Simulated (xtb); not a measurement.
AlF4, quartet, at a GFN2-xTB geometry of the parent state (such geometries of metal compounds can be far from the true shape) (a state made from the parent by changing its charge; the spin is typed, not shown lowest); GFN0-xTB run with xtb 6.7.1.

xtb was given this input:
```
$ xtb mol.xyz --gfn 0 --chrg 0 --uhf 3 --json

# file mol.xyz
5

Al    -0.00000000     0.00000000    -0.00000000
F      1.58679882    -0.29963334    -0.47610446
F      0.00001338     0.79617763     1.48340395
F     -0.75975736     0.96255905    -1.15353150
F     -0.82705485    -1.45910335     0.14623202
```

Output, abridged:

```
   ID    Z sym.   atoms
    1   13 Al     1
    2    9 F      2-5

           -------------------------------------------------
          |                Calculation Setup                |
           -------------------------------------------------

           -------------------------------------------------
          |                 G F N 0 - x T B                 |
           -------------------------------------------------

          ...................................................
          :                      SETUP                      :
          :.................................................:
          :  # basis functions                  26          :
          :  # atomic orbitals                  25          :
          :  # shells                           11          :
          :  # electrons                        31          :
          :  electronic temp.          300.0000000     K    :
          :  accuracy                    1.0000000          :
          :  -> integral cutoff          0.2500000E+02      :
          :  -> integral neglect         0.1000000E-07      :
          ...................................................

         :::::::::::::::::::::::::::::::::::::::::::::::::::::
         ::                     SUMMARY                     ::
         :::::::::::::::::::::::::::::::::::::::::::::::::::::
         :: total energy             -16.591305962804 Eh    ::
         :: gradient norm              0.026612072458 Eh/a0 ::
         :: HOMO-LUMO gap              0.000000006010 eV    ::
         ::.................................................::
         :: H0 energy                -16.540343197656 Eh    ::
         :: repulsion energy           0.052906419615 Eh    ::
         :: electrostat energy        -0.103058265877 Eh    ::
         :: -> Gsolv                   0.000000000000 Eh    ::
         ::    -> Gsasa                0.000000000000 Eh    ::
         ::    -> Gshift               0.000000000000 Eh    ::
         :: dispersion energy         -0.000810918886 Eh    ::
         :: short-range corr.          0.000000000000 Eh    ::
         :: add. restraining           0.000000000000 Eh    ::
         :: total charge               0.000000000000 e     ::
         :::::::::::::::::::::::::::::::::::::::::::::::::::::

           -------------------------------------------------
          |                Property Printout                |
           -------------------------------------------------

    * Orbital Energies and Occupations

         #    Occupation            Energy/Eh            Energy/eV
      -------------------------------------------------------------
         1        2.0000           -0.8321105             -22.6429
       ...           ...                  ...                  ...
         5        2.0000           -0.4533179             -12.3354
         6        1.9998           -0.4491730             -12.2226
         7        1.9998           -0.4491730             -12.2226
         8        1.9998           -0.4491730             -12.2226
         9        1.9432           -0.4438025             -12.0765
        10        1.9432           -0.4438025             -12.0765
        11        1.7251           -0.4420541             -12.0289
        12        1.7251           -0.4420541             -12.0289
        13        1.7251           -0.4420541             -12.0289
        14        1.6463           -0.4417054             -12.0194
        15        1.6463           -0.4417054             -12.0194
        16        1.6463           -0.4417054             -12.0194
        17        0.3333           -0.0874635              -2.3800 (HOMO)
        18        0.3333           -0.0874635              -2.3800 (LUMO)
        19        0.3333           -0.0874635              -2.3800
        20                         -0.0517426              -1.4080
        21                         -0.0517426              -1.4080
        22                          0.0505195               1.3747
        23                          0.8799988              23.9460
        24                          0.8799988              23.9460
        25                          0.8799988              23.9460
      -------------------------------------------------------------
                  HL-Gap            0.0000000 Eh            0.0000 eV
             Fermi-level            0.0000000 Eh            0.0000 eV

     #   Z          covCN         q      C6AA      α(0)
     1  13 Al       2.687     0.521   132.950    22.480
     2   9 F        0.672    -0.130    10.606     3.753
     3   9 F        0.672    -0.130    10.606     3.753
     4   9 F        0.672    -0.130    10.606     3.753
     5   9 F        0.672    -0.130    10.606     3.753

 Mol. C6AA /au·bohr⁶  :        564.790093
 Mol. C8AA /au·bohr⁸  :      26261.702558
 Mol. α(0) /au        :         37.492816

Wiberg/Mayer (AO) data.
largest (>0.10) Wiberg bond orders for each atom

 ---------------------------------------------------------------------------
     #   Z sym  total        # sym  WBO       # sym  WBO       # sym  WBO
 ---------------------------------------------------------------------------
     1  13 Al   3.033 --     3 F    0.758     2 F    0.758     4 F    0.758
                             5 F    0.758
     2   9 F    0.874 --     1 Al   0.758
     3   9 F    0.874 --     1 Al   0.758
     4   9 F    0.874 --     1 Al   0.758
     5   9 F    0.874 --     1 Al   0.758
 ---------------------------------------------------------------------------

Topologies differ in total number of bonds
Writing topology from bond orders to xtbtopo.mol

 dipole moment from electron density (au)
     X       Y       Z
  -0.0000  -0.0000   0.0000  total (Debye):    0.000

           -------------------------------------------------
          | TOTAL ENERGY              -16.591305962804 Eh   |
          | GRADIENT NORM               0.026612072458 Eh/α |
          | HOMO-LUMO GAP               0.000000006010 eV   |
           -------------------------------------------------

normal termination of xtb
```
